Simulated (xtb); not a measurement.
xtb was given this input:
```
$ xtb mol.xyz --gfn 1 --chrg 2 --uhf 2 --json

# file mol.xyz
11

Ge     1.78528735     0.89057051    -0.00960923
Ge     0.20523170    -1.06507805    -0.09894082
Ge    -1.98637688     0.15301116     0.10655313
H      3.14142879     0.25081347    -0.12721442
H      1.45956116     1.79025496    -1.16840369
H      1.57640542     1.58274076     1.30781361
H      0.43853625    -2.08396324     1.00690875
H      0.32611648    -1.88430689    -1.37554266
H     -2.09250684     1.09563826    -1.05900460
H     -1.97566258     0.88812406     1.41721270
H     -3.00642831    -0.95141696     0.06213160
```

**Question.** What does this run give for the total energy, partial charges in atom order?

**Answer.** 
- total energy = -8.1229 Eh
- partial charges in atom order = Ge1 0.45, Ge2 0.47, Ge3 0.45, H4 0.08, H5 0.06, H6 0.06, H7 0.11, H8 0.11, H9 0.06, H10 0.06, H11 0.08
